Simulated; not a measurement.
Species: Rf4+. Configuration: [Rn] 5f14. All-electron calculation, scalar-relativistic Kohn-Sham, Wu-Cohen GGA, spin-polarised, spherical densities, finite nucleus; Fermi nuclear charge, rms radius 5.95 fm (estimated from 0.836 A^(1/3) + 0.57 fm). Program: a radial shooting solver on a logarithmic mesh with Libxc functionals.

Local quantities along the radius. ELF = 1/(1 + alpha^2) is the electron localisation function; alpha = (tau - tau_W)/tau_unif compares the Pauli kinetic energy density with that of the uniform gas (summed over spins); r v_xc is r times the local exchange-correlation potential of spin up (hartree bohr); -r V(r) is the screened charge that the Kohn-Sham potential of spin up presents (atomic units); 4 pi r^2 rho is in e/bohr. tau is taken from the large components.

r (bohr),ELF,alpha,r v_xc,-r V(r),4 pi r^2 rho
0.0009991,1.000,0.01908,-0.1851,103.2,43.39
0.001154,1.000,0.02112,-0.2001,103.1,50.76
0.001333,0.999,0.02362,-0.2163,103.0,59.05
0.001539,0.999,0.02669,-0.2336,102.8,68.26
0.001777,0.999,0.03054,-0.2523,102.6,78.34
0.002053,0.999,0.03543,-0.2723,102.4,89.17
0.00239,0.998,0.04215,-0.2947,102.1,101.2
0.00276,0.997,0.05060,-0.3170,101.8,112.8
0.003187,0.996,0.06196,-0.3402,101.5,124.3
0.003681,0.994,0.07757,-0.3638,101.1,135.0
0.004251,0.990,0.09949,-0.3873,100.7,144.3
0.004909,0.983,0.1310,-0.4104,100.2,151.6
0.00567,0.970,0.1773,-0.4324,99.61,156.2
0.0066,0.941,0.2514,-0.4538,98.94,157.6
0.007623,0.886,0.3584,-0.4720,98.23,155.7
0.008803,0.789,0.5177,-0.4881,97.43,151.1
0.01017,0.645,0.7425,-0.5027,96.53,144.8
0.01174,0.489,1.022,-0.5168,95.52,138.8
0.01356,0.377,1.286,-0.5319,94.39,135.3
0.01566,0.335,1.409,-0.5505,93.13,136.9
0.01823,0.370,1.304,-0.5848,91.64,145.7
0.02105,0.470,1.061,-0.6410,90.10,160.9
0.02432,0.598,0.8191,-0.7109,88.39,180.1
0.02808,0.701,0.6536,-0.7787,86.50,198.7
0.03243,0.748,0.5803,-0.8337,84.42,210.6
0.03745,0.734,0.6021,-0.8709,82.15,211.3
0.04326,0.647,0.7383,-0.8896,79.67,200.4
0.05036,0.489,1.023,-0.8955,76.84,182.5
0.05816,0.368,1.312,-0.9006,73.93,169.8
0.06716,0.363,1.326,-0.9368,70.82,170.4
0.07757,0.478,1.046,-1.037,67.55,184.9
0.08958,0.626,0.7737,-1.151,64.09,203.1
0.1035,0.697,0.6588,-1.225,60.45,209.0
0.1195,0.655,0.7257,-1.241,56.64,193.6
0.1391,0.481,1.039,-1.210,52.49,162.8
0.1606,0.336,1.406,-1.178,48.46,140.6
0.1855,0.378,1.283,-1.244,44.41,139.6
0.2142,0.563,0.8803,-1.398,40.40,153.0
0.2474,0.694,0.6643,-1.507,36.42,158.4
0.2858,0.694,0.6642,-1.510,32.57,140.4
0.33,0.553,0.8984,-1.418,28.91,105.5
0.3842,0.333,1.416,-1.292,25.26,73.03
0.4437,0.311,1.489,-1.254,22.01,59.84
0.5124,0.497,1.005,-1.374,19.02,59.29
0.5918,0.633,0.7618,-1.466,16.19,59.06
0.6834,0.623,0.7775,-1.479,13.61,52.72
0.7893,0.545,0.9139,-1.435,11.37,42.35
0.9115,0.479,1.042,-1.377,9.512,32.29
1.061,0.475,1.052,-1.324,7.973,23.96
1.226,0.511,0.9779,-1.271,6.875,17.67
1.415,0.532,0.9373,-1.192,6.071,12.18
1.635,0.497,1.007,-1.080,5.508,7.489
1.888,0.387,1.259,-0.9354,5.115,3.962
2.18,0.224,1.859,-0.6799,4.744,1.745
2.518,0.086,3.258,-0.5136,4.533,0.6273
2.931,0.019,7.155,-0.4893,4.493,0.1670
3.385,0.003,18.71,-0.3538,4.354,0.03611
3.909,0.000,62.27,-0.2104,4.210,0.005694
4.515,0.000,271.1,-0.1077,4.108,0.0006296

On this mesh the ELF has minima near r = 0.016, 0.067, 0.16, 0.44, 1.1 bohr, which separate the shells, and maxima near 0.032 (0.75), 0.10 (0.70), 0.29 (0.69), 0.59 (0.63), 1.4 (0.53).

Time and hardware: the run behind this took 0.33 s of wall time on one thread (processor not recorded).
